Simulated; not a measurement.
The same path of AlH₆NOSi (10 atoms, charge 0, multiplicity 1) was run 3 times with different band settings. Lost on the way: Al1–Si2, N3–H4. Made: Si2–H4.

Computed with RKS B3LYP-D4/def2-SVP.

Relaxed end points:

```xyz
10
Properties=species:S:1:pos:R:3
Al -0.529 0.373 0.223
Si 1.562 -0.895 0.074
N -1.532 0.597 -1.218
H -1.311 0.252 -2.146
O -1.140 1.071 1.657
H 1.355 -2.344 0.390
H 2.147 -0.827 -1.303
H 2.602 -0.389 1.026
H -2.419 1.092 -1.231
H -0.736 1.069 2.528
```

```xyz
10
Properties=species:S:1:pos:R:3
Al -1.239 0.688 0.002
Si 1.567 -0.900 -0.182
N -2.489 1.343 -0.874
H 0.324 -0.282 -0.828
O -0.473 0.361 1.492
H 1.144 -2.003 0.713
H 2.340 -1.429 -1.340
H 2.326 0.170 0.508
H -2.731 1.415 -1.856
H -0.769 0.636 2.365
```

Common settings: spring 5.0 eV/Å²; optimiser quadratic models (default); start path through a guess of the saddle point; force threshold 0.05 eV/Å; iteration limit 60; end points relaxed.

| run | movable images | climbing image |
| --- | --- | --- |
| 1 | 5 | yes |
| 2 | 8 | no |
| 3 | 6 | no |

Q: What does each run give, and how far can it be trusted?

A: Run 1: converged after 35 iterations, highest image 3.436 eV above the first end. Neighbouring images differ by up to 2.6 eV, so the band resolves the path poorly. A vibrational analysis at the climbing image gives one clearly imaginary mode, 835i cm⁻¹: a first-order saddle point.
Run 2: converged after 48 iterations, highest image 3.437 eV above the first end. Neighbouring images differ by up to 1.8 eV, so the band resolves the path poorly. No image climbed, so the highest image needn't sit at the top of the path.
Run 3: converged after 39 iterations, highest image 3.177 eV above the first end. Neighbouring images differ by up to 2.4 eV, so the band resolves the path poorly. No image climbed, so the highest image needn't sit at the top of the path.
The orbitals stay closed-shell, which can raise the energy where a bond breaks towards radicals; this wasn't checked here.

Wall time of the runs: B3LYP-D4/def2-SVP relaxation (2 runs, 10 atoms), 24 to 58 s each; B3LYP-D4/def2-SVP vibrational analysis, 85 s; B3LYP-D4/def2-SVP path search (3 runs, 10 atoms), 5.5 to 12 min each. They ran on 2 threads of Arm Neoverse V1. Launch command: `dft run input.yaml --threads 2 --pin off --max-ram 3072MiB --backend cpu --events-out ev --progress --plain --runs-dir out`. Each time covers all that its run computed. The hosts were shared, and the program was a development build.
